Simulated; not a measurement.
Values are calculated unless marked as measured or tabulated.
Species: Fr I. Configuration: [Rn] 7s1.

Level of theory: Dirac Kohn-Sham, LDA (Slater exchange, Perdew-Wang correlation), spin-unpolarised, spherical densities, point nucleus (a radial shooting solver on a logarithmic mesh with Libxc functionals).

Energy parts (eV):
part                       energy
total                  -661676.14
kinetic                 789304.72
electron-nucleus      -1690458.29
Hartree                 250914.37
exchange-correlation    -11436.93

Orbitals (lengths in bohr, moments of r in powers of bohr; r(max) is where P^2 peaks):
| orbital | occ. | eigenvalue (eV) | r(max) | <1/r> | <r> |
|---|---|---|---|---|---|
| 1s1/2 | 2 | -101134.7 | 0.008947 | 111.6 | 0.01480 |
| 2s1/2 | 2 | -18483.67 | 0.05277 | 27.87 | 0.06148 |
| 2p1/2 | 2 | -17791.56 | 0.03816 | 27.78 | 0.05012 |
| 2p3/2 | 4 | -14884.36 | 0.04647 | 21.36 | 0.05968 |
| 3s1/2 | 2 | -4557.916 | 0.1486 | 10.18 | 0.1599 |
| 3p1/2 | 2 | -4243.980 | 0.1380 | 10.09 | 0.1507 |
| 3p3/2 | 4 | -3584.401 | 0.1547 | 8.394 | 0.1680 |
| 3d3/2 | 4 | -3076.652 | 0.1194 | 8.299 | 0.1453 |
| 3d5/2 | 6 | -2939.163 | 0.1239 | 7.939 | 0.1505 |
| 4s1/2 | 2 | -1101.538 | 0.3322 | 4.349 | 0.3501 |
| 4p1/2 | 2 | -962.8221 | 0.3288 | 4.239 | 0.3496 |
| 4p3/2 | 4 | -795.7010 | 0.3619 | 3.652 | 0.3853 |
| 4d3/2 | 4 | -571.7454 | 0.3509 | 3.466 | 0.3852 |
| 4d5/2 | 6 | -540.6611 | 0.3608 | 3.340 | 0.3962 |
| 4f5/2 | 6 | -247.5513 | 0.3117 | 3.043 | 0.3945 |
| 4f7/2 | 8 | -239.9277 | 0.3161 | 2.996 | 0.4002 |
| 5s1/2 | 2 | -220.8892 | 0.7043 | 1.879 | 0.7500 |
| 5p1/2 | 2 | -169.8460 | 0.7304 | 1.763 | 0.7886 |
| 5p3/2 | 4 | -133.7718 | 0.8043 | 1.547 | 0.8721 |
| 5d3/2 | 4 | -60.3058 | 0.8937 | 1.301 | 1.017 |
| 5d5/2 | 6 | -55.3142 | 0.9202 | 1.254 | 1.050 |
| 6s1/2 | 2 | -28.4928 | 1.578 | 0.7448 | 1.762 |
| 6p1/2 | 2 | -15.7480 | 1.772 | 0.6335 | 2.052 |
| 6p3/2 | 4 | -11.1258 | 2.006 | 0.5438 | 2.357 |
| 7s1/2 | 1 | -2.3357 | 4.526 | 0.2312 | 5.393 |
| 7p1/2 | 0 | -0.8304 | 6.241 | 0.1648 | 7.484 |
| 7p3/2 | 0 | -0.5943 | 7.100 | 0.1453 | 8.474 |
| 6d3/2 | 0 | -0.3687 | 4.080 | 0.2152 | 6.281 |
| 6d5/2 | 0 | -0.2860 | 4.588 | 0.1984 | 6.783 |

The highest occupied level is 7s1/2 at -2.336 eV. Summed over all electrons, <r^2> = 99.44 bohr^2, which gives a Langevin (diamagnetic) susceptibility term of -78.8 x 10^-6 cm^3/mol. For comparison, the ionisation energy in NIST's Atomic Spectra Database is 4.073 eV (measured). In exact Kohn-Sham theory the highest level is minus the ionisation energy, but local and semilocal functionals leave it too shallow, through self-interaction and a potential that decays too fast; potentials with the right tail come closer.

Beside tabulated values, note that spin-unpolarised runs miss the spin-polarisation part of the exchange energy of open shells.

The run behind this needed 0.21 s (wall time) on one thread (processor not recorded).
